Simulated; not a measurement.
`BCC(O)[SiH3]` + `O[Si](F)(Cl)O[SiH3]` → `F[Si](Cl)(O[SiH3])O[SiH3]` + `BCCO`  (ligand exchange at the Si–C bond)

Isolated molecules relaxed with PBE0-D4/def2-TZVP; ΔE leaves out vibrations. CCSD(T)/CBS is the MP2 limit (def2-TZVPP, def2-QZVPP) plus CCSD(T) − MP2 in def2-TZVPP, frozen cores. DFT in def2-TZVPP. B3LYP here is the variant with VWN-RPA as its local correlation; programs differ in this. One conformer a species, not always the lowest.

```csv
level,ΔE (kcal/mol),difference from CCSD(T)/CBS
PBE-D4,-26.6,3.9
r2SCAN-D4,-29.9,0.6
B3LYP-D4,-31.3,-0.8
ωB97M-V,-29.8,0.7
B2PLYP,-31.6,-1.1
PBE,-26.8,3.7
r2SCAN,-29.9,0.6
HF/def2-TZVPP,-37.6,-7.1
SCS-MP2/def2-TZVPP,-32.0,-1.5
CCSD/def2-TZVPP,-31.5,-1.0
CCSD(T)/def2-TZVPP,-30.4,0.1
HF/def2-QZVPP,-38.3,-7.8
SCS-MP2/def2-QZVPP,-32.3,-1.8
HF/CBS(def2),-38.4,-7.9
MP2/CBS(def2),-30.9,-0.4
CCSD/CBS(def2),-31.7,-1.2
CCSD(T)/CBS,-30.5,0
```

Largest T1 diagnostic among the species: 0.011.

In def2-TZVPP, CCSD(T) changes the Hartree–Fock value by +7.2 kcal/mol (the triples alone add +1.1 kcal/mol) and MP2 changes it by +6.9 kcal/mol. From PBE to PBE0 (25 % exact exchange), in def2-TZVPP and without D4, ΔE moves by −2.1 kcal/mol.

CCSD(T)/CBS has its own doubt, a few kJ/mol and more with outer-core shells, so smaller differences from it don't rank the levels.

Wall times of runs on species here (10 to 14 atoms): PBE-D4/def2-TZVPP single point (4 runs), 1.6 to 12 s each on 2 to 4 threads, plus one NVIDIA H100 GPU for 2 of the runs; PBE0-D4/def2-TZVP vibrational analysis, 74 s on 2 threads. They ran on various AMD EPYC, Arm Neoverse and Intel Xeon processors. The hosts and some GPUs were shared, and the program was a development build.
